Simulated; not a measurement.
`[CH3][Zn][CH2]C=O` → 3 C• + 6 H• + O• + Zn (atom)  (atomization)

Computed with an electronic-structure code on PBE0-D4/def2-TZVP structures; ΔE is electronic, products minus reactants. CCSD(T)/CBS adds triple-zeta CCSD(T) − MP2 to the extrapolated MP2 energy (def2 sets, frozen cores). This one scheme is used for every species, atoms too. Functionals use def2-TZVPP. Open shells (•) are unrestricted, without spin–orbit coupling. Spin–orbit coupling would lower the free atoms: a little for C, O. Scalar relativity is left out up to krypton. Each species was taken in one conformer, which may not be the lowest.

```json
{"level": "PBE-D4", "ΔE (kJ/mol)": "4177.1"}
{"level": "PBE0-D4", "ΔE (kJ/mol)": "4093.2"}
{"level": "B2PLYP", "ΔE (kJ/mol)": "4027.9"}
{"level": "PBE0", "ΔE (kJ/mol)": "4078.3"}
{"level": "SCS-MP2/def2-TZVPP", "ΔE (kJ/mol)": "4016.1"}
{"level": "CCSD/def2-TZVPP", "ΔE (kJ/mol)": "3898.5"}
{"level": "CCSD(T)/def2-TZVPP", "ΔE (kJ/mol)": "3965.8"}
{"level": "MP2/CBS(def2)", "ΔE (kJ/mol)": "4151.3"}
```

What does CCSD(T)/CBS give? (Estimate.)

Computed: +4060.2 kJ/mol. The listed levels differ from it by 116.9, 33.0, -32.3, 18.1, -44.1, -161.7, -94.4, 91.1 kJ/mol.

Largest T1 diagnostic among the species: 0.017.

From PBE to PBE0 (25 % exact exchange), in def2-TZVPP and without D4, ΔE moves by −81.1 kJ/mol: exact exchange takes away binding that semilocal exchange gives to molecules. The D4 term adds +28.5 kJ/mol with B3LYP and +14.9 kJ/mol with PBE0; it sums over pairs of atoms, weighted by their polarisabilities, and B3LYP, whose exchange is more repulsive, gets the larger term.

B3LYP here is the variant with VWN-RPA as its local correlation; programs differ in this.

For atomizations the MP2-based limit and the directly extrapolated one differ by several kJ/mol either way, and by 10 to 25 for some Ge, Se and Sn compounds, so smaller differences from it don't rank the levels.

Wall-clock times of runs on species here (11 atoms): PBE0-D4/def2-TZVPP single point, 1.7 s; PBE-D4/def2-TZVPP single point, 1.9 s; PBE0-D4/def2-TZVP relaxation, 15 s. They ran on one NVIDIA H100 GPU, with 2 threads of AMD EPYC 7R13. The hosts and some GPUs were shared, so the times are rough. The program was a development build.
